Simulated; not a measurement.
Results of a calculation; reference values are marked as such.
Polarisability of the seaborgium ion Sg+, [Rn] 5f14 6d3 7s2, at imaginary frequency. Level of theory: scalar-relativistic Kohn-Sham, LDA (Slater exchange, Perdew-Wang correlation), spin-unpolarised, spherical densities, finite nucleus; Fermi nuclear charge, rms radius 5.97 fm (estimated from 0.836 A^(1/3) + 0.57 fm) (a radial shooting solver on a logarithmic mesh with Libxc functionals). Response by self-consistent Sternheimer equations with the Hartree and adiabatic LDA kernel, the relativistic mass of each level held fixed and spin-orbit coupling left out.

| w (hartree) | alpha1(iw) (bohr^3) |
|---|---|
| 0.00266 | 35.31 |
| 0.0143 | 35.24 |
| 0.0360 | 34.89 |
| 0.0697 | 33.80 |
| 0.118 | 31.42 |
| 0.186 | 27.41 |
| 0.280 | 22.10 |
| 0.413 | 16.46 |
| 0.605 | 11.47 |
| 0.892 | 7.576 |
| 1.35 | 4.742 |
| 2.12 | 2.754 |
| 3.59 | 1.408 |
| 6.94 | 0.5595 |
| 17.5 | 0.1276 |

Static values: alpha1 = 35.31 bohr^3 (5.232 angstrom^3; uncoupled 67.95). C6 = 381.4, triple-dipole C9 = 9219 atomic units. One-pole (London) frequency 4 C6 / (3 alpha1^2) = 0.408 hartree, against 0.445 for minus the highest occupied eigenvalue.

Timing: the run behind this took 2.4 s on one thread (processor not recorded).
